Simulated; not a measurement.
# Nudged elastic band run: GeH₄Se

input.yaml

```yaml
crystal:
  periodic: [false, false, false]
  atoms:
    - { symbol: Ge, position_ang: [-0.229364, -0.302328, -0.473381] }
    - { symbol: Se, position_ang: [-0.203147, 0.978211, 1.505699] }
    - { symbol: H, position_ang: [0.398686, -1.686334, -0.234513] }
    - { symbol: H, position_ang: [-1.716317, -0.443792, -0.830427] }
    - { symbol: H, position_ang: [0.526387, 0.424205, -1.599343] }
    - { symbol: H, position_ang: [1.265955, 0.965938, 1.585765] }
basis:
  gaussian: { orbitals: def2-SVP }
hamiltonian:
  xc: pbe0
  dispersion: d4
neb:
  order_check: false
  images: 7
  f_tol: 0.05
  max_iterations: 60
  final_atoms:
    - { symbol: Ge, position_ang: [0.60180399, -0.06930227, -0.04660539] }
    - { symbol: Se, position_ang: [-1.46249602, 0.6317998, 0.85131224] }
    - { symbol: H, position_ang: [0.68130052, -1.60504917, -0.08958706] }
    - { symbol: H, position_ang: [-2.23852412, -0.02014693, -0.21520627] }
    - { symbol: H, position_ang: [0.80163696, 0.50351424, -1.46034254] }
    - { symbol: H, position_ang: [1.65847866, 0.49508434, 0.91422902] }
  initial_path:
    images:
      - { positions_ang: [[-0.229364, -0.302328, -0.473381], [-0.203147, 0.978211, 1.505699], [0.398686, -1.686334, -0.234513], [-1.716317, -0.443792, -0.830427], [0.526387, 0.424205, -1.599343], [1.265955, 0.965938, 1.585765]] }
      - { positions_ang: [[-0.19106883, -0.35129175, -0.52809178], [-0.28817037, 0.93733569, 1.43469788], [0.44838272, -1.70426863, -0.26156427], [-1.6993791, -0.31103266, -0.6261371], [0.58124556, 0.40786281, -1.62841947], [1.19119002, 0.95729454, 1.56331474]] }
      - { positions_ang: [[-0.15277367, -0.4002555, -0.58280257], [-0.37319373, 0.89646037, 1.36369676], [0.49807944, -1.72220327, -0.28861554], [-1.6824412, -0.17827332, -0.42184719], [0.63610411, 0.39152062, -1.65749594], [1.11642505, 0.94865109, 1.54086447]] }
      - { positions_ang: [[-0.1144785, -0.44921925, -0.63751335], [-0.4582171, 0.85558506, 1.29269564], [0.54777616, -1.7401379, -0.3156668], [-1.6655033, -0.04551397, -0.21755729], [0.69096267, 0.37517844, -1.68657241], [1.04166007, 0.94000763, 1.51841421]] }
      - { positions_ang: [[-0.07618334, -0.498183, -0.69222413], [-0.54324046, 0.81470974, 1.22169451], [0.59747289, -1.75807254, -0.34271807], [-1.6485654, 0.08724537, -0.01326738], [0.74582122, 0.35883625, -1.71564888], [0.96689509, 0.93136418, 1.49596395]] }
      - { positions_ang: [[0.09331349, -0.39096282, -0.53081945], [-0.77305435, 0.76898226, 1.12909895], [0.61842979, -1.7198167, -0.27943532], [-1.79605508, 0.06039729, -0.06375211], [0.75977516, 0.39500575, -1.65182229], [1.13979098, 0.82229422, 1.35053022]] }
      - { positions_ang: [[0.26281033, -0.28374263, -0.36941476], [-1.00286824, 0.72325477, 1.03650338], [0.6393867, -1.68156086, -0.21615257], [-1.94354476, 0.03354922, -0.11423683], [0.77372909, 0.43117525, -1.58799571], [1.31268688, 0.71322426, 1.20509648]] }
      - { positions_ang: [[0.43230716, -0.17652245, -0.20801008], [-1.23268213, 0.67752728, 0.94390781], [0.66034361, -1.64330501, -0.15286981], [-2.09103444, 0.00670114, -0.16472155], [0.78768303, 0.46734474, -1.52416912], [1.48558277, 0.6041543, 1.05966275]] }
      - { positions_ang: [[0.60180399, -0.06930227, -0.04660539], [-1.46249602, 0.6317998, 0.85131224], [0.68130052, -1.60504917, -0.08958706], [-2.23852412, -0.02014693, -0.21520627], [0.80163696, 0.50351424, -1.46034254], [1.65847866, 0.49508434, 0.91422902]] }
```

Command:

```bash
$ dft run input.yaml --threads 2 --pin off --max-ram 3072MiB --backend cpu --events-out ev --progress --plain --runs-dir out
```

Output, in part (warnings, iteration lines):

```
NEB end point (image 0): max|allowed force component| = 7.960e-3 eV/Å (the criterion of neb.relax_end_points is 1.000e-2)
NEB end point (image 8): max|allowed force component| = 1.689e-3 eV/Å (the criterion of neb.relax_end_points is 1.000e-2)
NEB iter   1: max|band force component| = 3.218e0 eV/Å  barrier→ = 5.1259 eV  barrier← = 5.1259 eV  Δτ_max = 0.2000 Å  (218 SCF iters)
NEB iter   2: max|band force component| = 1.800e0 eV/Å  barrier→ = 4.8170 eV  barrier← = 4.8170 eV  Δτ_max = 0.1978 Å  (191 SCF iters)
NEB iter   3: max|band force component| = 1.012e0 eV/Å  barrier→ = 4.7527 eV  barrier← = 4.7527 eV  Δτ_max = 0.2000 Å  (187 SCF iters)
NEB iter   4: max|band force component| = 1.535e0 eV/Å  barrier→ = 5.4541 eV  barrier← = 5.4541 eV  Δτ_max = 0.0995 Å  (193 SCF iters)
NEB iter   5: max|band force component| = 3.335e0 eV/Å  barrier→ = 4.9870 eV  barrier← = 4.9870 eV  Δτ_max = 0.0448 Å  (200 SCF iters)
NEB iter   6: max|band force component| = 3.129e0 eV/Å  barrier→ = 4.9036 eV  barrier← = 4.9036 eV  Δτ_max = 0.0998 Å  (170 SCF iters)
NEB iter   7: max|band force component| = 2.681e0 eV/Å  barrier→ = 4.7961 eV  barrier← = 4.7962 eV  Δτ_max = 0.2000 Å  (179 SCF iters)
NEB iter   8: max|band force component| = 1.233e0 eV/Å  barrier→ = 4.4463 eV  barrier← = 4.4464 eV  Δτ_max = 0.2000 Å  (188 SCF iters)
NEB iter   9: max|band force component| = 2.952e0 eV/Å  barrier→ = 4.4948 eV  barrier← = 4.4948 eV  Δτ_max = 0.1002 Å  (187 SCF iters)
NEB iter  10: max|band force component| = 2.268e0 eV/Å  barrier→ = 4.4246 eV  barrier← = 4.4247 eV  Δτ_max = 0.1996 Å  (178 SCF iters)
NEB iter  11: max|band force component| = 9.877e-1 eV/Å  barrier→ = 4.8629 eV  barrier← = 4.8629 eV  Δτ_max = 0.1787 Å  (188 SCF iters)
NEB iter  12: max|band force component| = 1.291e0 eV/Å  barrier→ = 5.0508 eV  barrier← = 5.0508 eV  CI = image 4  Δτ_max = 0.2000 Å  (188 SCF iters)
NEB iter  13: max|band force component| = 1.669e0 eV/Å  barrier→ = 4.7534 eV  barrier← = 4.7534 eV  CI = image 4  Δτ_max = 0.2000 Å  (180 SCF iters)
NEB iter  14: max|band force component| = 2.043e0 eV/Å  barrier→ = 4.4136 eV  barrier← = 4.4137 eV  CI = image 4  Δτ_max = 0.2000 Å  (186 SCF iters)
NEB iter  15: max|band force component| = 1.614e0 eV/Å  barrier→ = 4.3093 eV  barrier← = 4.3094 eV  CI = image 5  Δτ_max = 0.2000 Å  (181 SCF iters)
NEB iter  16: max|band force component| = 2.495e0 eV/Å  barrier→ = 4.0326 eV  barrier← = 4.0327 eV  CI = image 4  Δτ_max = 0.2000 Å  (188 SCF iters)
NEB iter  17: max|band force component| = 1.753e0 eV/Å  barrier→ = 4.3141 eV  barrier← = 4.3141 eV  CI = image 5  Δτ_max = 0.2000 Å  (182 SCF iters)
NEB iter  18: max|band force component| = 2.516e0 eV/Å  barrier→ = 3.8953 eV  barrier← = 3.8953 eV  CI = image 5  Δτ_max = 0.2000 Å  (185 SCF iters)
NEB iter  19: max|band force component| = 2.133e0 eV/Å  barrier→ = 4.6609 eV  barrier← = 4.6610 eV  CI = image 4  Δτ_max = 0.2000 Å  (182 SCF iters)
NEB iter  20: max|band force component| = 2.558e0 eV/Å  barrier→ = 4.1365 eV  barrier← = 4.1365 eV  CI = image 4  Δτ_max = 0.2000 Å  (178 SCF iters)
NEB iter  21: max|band force component| = 2.435e0 eV/Å  barrier→ = 4.1746 eV  barrier← = 4.1746 eV  CI = image 5  Δτ_max = 0.2000 Å  (178 SCF iters)
NEB iter  22: max|band force component| = 3.062e0 eV/Å  barrier→ = 4.2993 eV  barrier← = 4.2993 eV  CI = image 4  Δτ_max = 0.2000 Å  (182 SCF iters)
NEB iter  23: max|band force component| = 3.163e0 eV/Å  barrier→ = 4.0220 eV  barrier← = 4.0221 eV  CI = image 5  Δτ_max = 0.2000 Å  (176 SCF iters)
NEB iter  24: max|band force component| = 2.940e0 eV/Å  barrier→ = 4.5410 eV  barrier← = 4.5411 eV  CI = image 4  Δτ_max = 0.2000 Å  (183 SCF iters)
NEB iter  25: max|band force component| = 3.194e0 eV/Å  barrier→ = 3.9421 eV  barrier← = 3.9421 eV  CI = image 4  Δτ_max = 0.2000 Å  (176 SCF iters)
NEB iter  26: max|band force component| = 2.707e0 eV/Å  barrier→ = 4.4347 eV  barrier← = 4.4347 eV  CI = image 5  Δτ_max = 0.1976 Å  (183 SCF iters)
NEB iter  27: max|band force component| = 2.525e0 eV/Å  barrier→ = 3.9297 eV  barrier← = 3.9297 eV  CI = image 5  Δτ_max = 0.2000 Å  (184 SCF iters)
NEB iter  28: max|band force component| = 2.879e0 eV/Å  barrier→ = 4.4331 eV  barrier← = 4.4331 eV  CI = image 4  Δτ_max = 0.2000 Å  (177 SCF iters)
NEB iter  29: max|band force component| = 3.393e0 eV/Å  barrier→ = 3.8389 eV  barrier← = 3.8389 eV  CI = image 5  Δτ_max = 0.2000 Å  (173 SCF iters)
NEB iter  30: max|band force component| = 3.492e0 eV/Å  barrier→ = 4.9245 eV  barrier← = 4.9245 eV  CI = image 4  Δτ_max = 0.2000 Å  (181 SCF iters)
NEB iter  31: max|band force component| = 3.877e0 eV/Å  barrier→ = 4.2762 eV  barrier← = 4.2762 eV  CI = image 4  Δτ_max = 0.2000 Å  (179 SCF iters)
NEB iter  32: max|band force component| = 3.413e0 eV/Å  barrier→ = 4.2653 eV  barrier← = 4.2654 eV  CI = image 5  Δτ_max = 0.2000 Å  (183 SCF iters)
NEB iter  33: max|band force component| = 3.997e0 eV/Å  barrier→ = 4.5713 eV  barrier← = 4.5713 eV  CI = image 4  Δτ_max = 0.2000 Å  (182 SCF iters)
NEB iter  34: max|band force component| = 3.749e0 eV/Å  barrier→ = 4.0947 eV  barrier← = 4.0947 eV  CI = image 5  Δτ_max = 0.2000 Å  (176 SCF iters)
NEB iter  35: max|band force component| = 3.819e0 eV/Å  barrier→ = 4.5983 eV  barrier← = 4.5983 eV  CI = image 4  Δτ_max = 0.1971 Å  (177 SCF iters)
NEB iter  36: max|band force component| = 3.774e0 eV/Å  barrier→ = 3.9654 eV  barrier← = 3.9654 eV  CI = image 5  Δτ_max = 0.1980 Å  (181 SCF iters)
NEB iter  37: max|band force component| = 3.822e0 eV/Å  barrier→ = 4.6190 eV  barrier← = 4.6190 eV  CI = image 4  Δτ_max = 0.1960 Å  (183 SCF iters)
NEB iter  38: max|band force component| = 3.780e0 eV/Å  barrier→ = 4.0587 eV  barrier← = 4.0587 eV  CI = image 4  Δτ_max = 0.1961 Å  (178 SCF iters)
NEB iter  39: max|band force component| = 3.167e0 eV/Å  barrier→ = 4.5108 eV  barrier← = 4.5108 eV  CI = image 5  Δτ_max = 0.2000 Å  (179 SCF iters)
NEB iter  40: max|band force component| = 3.565e0 eV/Å  barrier→ = 4.2469 eV  barrier← = 4.2470 eV  CI = image 4  Δτ_max = 0.2000 Å  (181 SCF iters)
NEB iter  41: max|band force component| = 2.839e0 eV/Å  barrier→ = 4.3951 eV  barrier← = 4.3951 eV  CI = image 5  Δτ_max = 0.2000 Å  (180 SCF iters)
NEB iter  42: max|band force component| = 3.622e0 eV/Å  barrier→ = 4.3265 eV  barrier← = 4.3265 eV  CI = image 4  Δτ_max = 0.2000 Å  (180 SCF iters)
NEB iter  43: max|band force component| = 2.915e0 eV/Å  barrier→ = 4.3825 eV  barrier← = 4.3825 eV  CI = image 5  Δτ_max = 0.2000 Å  (180 SCF iters)
NEB iter  44: max|band force component| = 3.572e0 eV/Å  barrier→ = 4.4489 eV  barrier← = 4.4490 eV  CI = image 4  Δτ_max = 0.2000 Å  (179 SCF iters)
NEB iter  45: max|band force component| = 2.858e0 eV/Å  barrier→ = 4.2174 eV  barrier← = 4.2174 eV  CI = image 5  Δτ_max = 0.1985 Å  (180 SCF iters)
NEB iter  46: max|band force component| = 3.086e0 eV/Å  barrier→ = 4.5293 eV  barrier← = 4.5294 eV  CI = image 4  Δτ_max = 0.2000 Å  (182 SCF iters)
NEB iter  47: max|band force component| = 2.759e0 eV/Å  barrier→ = 3.9608 eV  barrier← = 3.9608 eV  CI = image 5  Δτ_max = 0.1984 Å  (184 SCF iters)
NEB iter  48: max|band force component| = 2.925e0 eV/Å  barrier→ = 4.6007 eV  barrier← = 4.6008 eV  CI = image 4  Δτ_max = 0.1992 Å  (184 SCF iters)
NEB iter  49: max|band force component| = 2.722e0 eV/Å  barrier→ = 3.9458 eV  barrier← = 3.9459 eV  CI = image 4  Δτ_max = 0.2000 Å  (187 SCF iters)
NEB iter  50: max|band force component| = 2.550e0 eV/Å  barrier→ = 3.7551 eV  barrier← = 3.7551 eV  CI = image 5  Δτ_max = 0.2000 Å  (188 SCF iters)
NEB iter  51: max|band force component| = 2.468e0 eV/Å  barrier→ = 3.1637 eV  barrier← = 3.1637 eV  CI = image 5  Δτ_max = 0.2000 Å  (192 SCF iters)
NEB iter  52: max|band force component| = 1.748e0 eV/Å  barrier→ = 2.8500 eV  barrier← = 2.8500 eV  CI = image 3  Δτ_max = 0.1969 Å  (185 SCF iters)
NEB iter  53: max|band force component| = 9.093e-1 eV/Å  barrier→ = 2.8159 eV  barrier← = 2.8159 eV  CI = image 3  Δτ_max = 0.1932 Å  (186 SCF iters)
NEB iter  54: max|band force component| = 7.465e-1 eV/Å  barrier→ = 2.8634 eV  barrier← = 2.8634 eV  CI = image 3  Δτ_max = 0.1930 Å  (187 SCF iters)
NEB iter  55: max|band force component| = 2.095e0 eV/Å  barrier→ = 2.8313 eV  barrier← = 2.8313 eV  CI = image 3  Δτ_max = 0.1000 Å  (183 SCF iters)
NEB iter  56: max|band force component| = 5.024e-1 eV/Å  barrier→ = 2.8231 eV  barrier← = 2.8231 eV  CI = image 3  Δτ_max = 0.1995 Å  (178 SCF iters)
NEB iter  57: max|band force component| = 8.231e-1 eV/Å  barrier→ = 2.6452 eV  barrier← = 2.6453 eV  CI = image 3  Δτ_max = 0.1018 Å  (187 SCF iters)
NEB iter  58: max|band force component| = 8.282e-1 eV/Å  barrier→ = 2.5565 eV  barrier← = 2.5565 eV  CI = image 3  Δτ_max = 0.1010 Å  (179 SCF iters)
NEB iter  59: max|band force component| = 1.291e0 eV/Å  barrier→ = 2.3735 eV  barrier← = 2.3736 eV  CI = image 3  Δτ_max = 0.0999 Å  (181 SCF iters)
NEB iter  60: max|band force component| = 1.304e0 eV/Å  barrier→ = 2.2874 eV  barrier← = 2.2874 eV  CI = image 5  Δτ_max = 0.2000 Å  (178 SCF iters)
Error: NEB band did not converge after 60 iterations: max|band force component| = 1.30e0 eV/Å (threshold 5.0e-2); raise `neb.max_iterations` in a new run, which can start from the last band evaluated (`neb.initial_path`, with `crystal.atoms` and `neb.final_atoms` set to its first and last images), …
```

The run ended unconverged. The band didn't meet its force threshold, so its energies are provisional: the largest band force was still 1.30 eV/Å, and over the last iterations the top moved between 2.29 and 2.56 eV. The orbitals stay closed-shell, which can raise the energy where a bond breaks towards radicals; this wasn't checked here.

Final band (atoms are numbered from 1 in the order of the input):

```json
{"image": "0", "path coordinate (Å)": "0.00", "energy (eV)": "0.00", "Ge1–H4 (Å)": "1.54", "Se2–H6 (Å)": "1.47", "Ge1–H6 (Å)": "2.84"}
{"image": "1", "path coordinate (Å)": "0.74", "energy (eV)": "0.52", "Ge1–H4 (Å)": "1.52", "Se2–H6 (Å)": "1.46", "Ge1–H6 (Å)": "3.04"}
{"image": "2", "path coordinate (Å)": "1.49", "energy (eV)": "2.23", "Ge1–H4 (Å)": "1.61", "Se2–H6 (Å)": "1.46", "Ge1–H6 (Å)": "2.93"}
{"image": "3", "path coordinate (Å)": "2.23", "energy (eV)": "2.16", "Ge1–H4 (Å)": "1.75", "Se2–H6 (Å)": "1.47", "Ge1–H6 (Å)": "2.91"}
{"image": "4", "path coordinate (Å)": "3.21", "energy (eV)": "1.99", "Ge1–H4 (Å)": "2.20", "Se2–H6 (Å)": "1.47", "Ge1–H6 (Å)": "2.95"}
{"image": "5", "path coordinate (Å)": "4.16", "energy (eV)": "2.29", "Ge1–H4 (Å)": "2.56", "Se2–H6 (Å)": "1.47", "Ge1–H6 (Å)": "2.64"}
{"image": "6", "path coordinate (Å)": "5.10", "energy (eV)": "2.27", "Ge1–H4 (Å)": "2.83", "Se2–H6 (Å)": "1.56", "Ge1–H6 (Å)": "1.79"}
{"image": "7", "path coordinate (Å)": "6.04", "energy (eV)": "1.59", "Ge1–H4 (Å)": "2.64", "Se2–H6 (Å)": "2.25", "Ge1–H6 (Å)": "1.48"}
{"image": "8", "path coordinate (Å)": "6.97", "energy (eV)": "0.00", "Ge1–H4 (Å)": "2.85", "Se2–H6 (Å)": "3.12", "Ge1–H6 (Å)": "1.54"}
```

Time of the run: 12 min on 2 threads of Arm Neoverse V1, with other jobs on the host, peak memory 0.19 GiB.
